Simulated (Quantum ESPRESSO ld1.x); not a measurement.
Results of a calculation; reference values are marked as such.
Problem. Species: the fermium ion Fm41+. Configuration: [Kr] 4d10 4f13. Level of theory: Dirac Kohn-Sham, PBEsol, spin-unpolarised, spherical densities, point nucleus; open shells are shared between the two j in proportion to 2j + 1 (ld1.x of Quantum ESPRESSO 7.5). Some entries of the table are withheld. Estimate them.

orbital     occ.  eigenvalue (hartree)  <r> (bohr)
1s1/2          2              -5293.99     0.01197
2s1/2          2              -1065.94     0.04935
2p1/2          2              -1032.00     0.03947
2p3/2          4              -816.638     0.05086
3s1/2          2              -315.549      0.1289
3p1/2          2                   (1)      0.1205
3p3/2          4                   (2)      0.1407
3d3/2          4                   (3)         (4)
3d5/2          6                   (5)         (6)
4s1/2          2              -121.200      0.2747
4p1/2          2              -114.169      0.2712
4p3/2          4              -99.7457      0.3072
4d3/2          4              -88.9377      0.2985
4d5/2          6              -86.3077      0.3083
4f5/2    5.57143              -72.2402      0.2859
4f7/2    7.42857              -71.4754      0.2903

Solution. 
(1) 3p1/2 eigenvalue (hartree): -300.285
(2) 3p3/2 eigenvalue (hartree): -249.297
(3) 3d3/2 eigenvalue (hartree): -226.277
(4) 3d3/2 <r> (bohr): 0.1206
(5) 3d5/2 eigenvalue (hartree): -216.464
(6) 3d5/2 <r> (bohr): 0.1264

The run behind this took 0.7 s (wall time) on one thread (processor not recorded).
